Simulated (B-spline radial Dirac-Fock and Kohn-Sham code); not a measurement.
Method: Dirac-Fock energy differences between relaxed states, corrected for Breit and QED terms. Computed with an atomic code on a B-spline grid. The model has no electron correlation.

**Question.** Identify the element and charge state from the binding energies below (tabulated ground configuration; the least bound level is included).

```tsv
level	binding energy (eV)
1s	178714.9
2s	43198.5
2p3/2	33804.7
3s	17159.5
3p	15285.8
```

**Answer.** Bh⁹²⁺: Z = 107 with 15 electrons, [Ne] 3s2 3p3. The hydrogen-like estimate √(E/Ry) = 114.6 for the K level lies 7.6 above Z (screening lowers it, relativity raises it); the outermost level, at 15285.8 eV, fixes the charge.

**Question.** An atom or ion in its tabulated ground configuration has these computed binding energies (the last is its least bound level). Which is it?

| level | binding energy (eV) |
| --- | --- |
| 2s | 31035.0 |
| 2p3/2 | 24620.1 |
| 3s | 11014.5 |
| 3d3/2 | 8660.5 |
| 3d5/2 | 8396.9 |
| 4s | 5350.3 |
| 4p | 4863.8 |

**Answer.** Es⁶⁶⁺: Z = 99 with 33 electrons, [Ar] 3d10 4s2 4p3.

**Question.** Identify the element and charge state from the binding energies below (tabulated ground configuration; the least bound level is included).

| level | binding energy (eV) |
| --- | --- |
| 2s | 35096.1 |
| 2p3/2 | 25767.8 |
| 3p1/2 | 9823.3 |
| 3d3/2 | 7090.6 |
| 3d5/2 | 6732.0 |
| 5s | 1772.4 |
| 5d | 1301.5 |

**Answer.** Bh³⁸⁺: Z = 107 with 69 electrons, [Xe] 4f14 5d1.

**Question.** Identify the element and charge state from the binding energies below (tabulated ground configuration; the least bound level is included).

```tsv
level	binding energy (eV)
K	141198.1
L1	35542.0
L2,3	31838.6
```

**Answer.** Cm⁹¹⁺: Z = 96 with 5 electrons, [He] 2s2 2p1. The hydrogen-like estimate √(E/Ry) = 101.9 for the K level lies 5.9 above Z (screening lowers it, relativity raises it); the outermost level, at 31838.6 eV, fixes the charge.
